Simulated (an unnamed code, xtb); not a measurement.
System: WH, net charge 0, sextet state. The spin state was set by rule; other spins were not relaxed. SMILES: [WH]

Atoms: W1, H2. Bonds: W1-H2.

Optimised bond lengths (Å) and angles (degrees) at several levels: GFN-FF with xtb; GFN1-xTB with xtb; HF/def2-TZVP with the unnamed code; SVWN5/def2-TZVP with the unnamed code; PBE/def2-TZVP with the unnamed code; wB97X-V/def2-TZVP with the unnamed code; MP2/def2-TZVP with the unnamed code.

```json
[
 {"coordinate": "W1-H2", "GFN-FF": "1.597", "GFN1-xTB": "1.814", "HF/def2-TZVP": "1.756", "SVWN5/def2-TZVP": "[?]", "PBE/def2-TZVP": "1.716", "wB97X-V/def2-TZVP": "1.721", "MP2/def2-TZVP": "1.716"}
]
```

### Question
Some entries are withheld; supply them.

### Answer

- W1-H2, SVWN5/def2-TZVP: 1.709
